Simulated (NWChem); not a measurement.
```tsv
	SMILES	formula	geometry optimised at
A	C=C[SiH2]Cl	C2H5ClSi	PBE0/def2-SVP
B	[PbH2]	PbH2, singlet	PBE0/def2-SVP
C	C#CB(F)F	C2HBF2	PBE0/def2-SVP
D	FB(F)Br	BBrF2	PBE0/def2-SVP
```

Problem. Rank by lowest singlet excitation energy, lowest first, as NWChem gives it at PBE/def2-SVP, TDA; def2 core potentials past Kr. Flexible species stand in one conformer each, which need not be the lowest.

Solution. B (2.49 eV), C (5.19 eV), A (5.49 eV), D (6.37 eV)
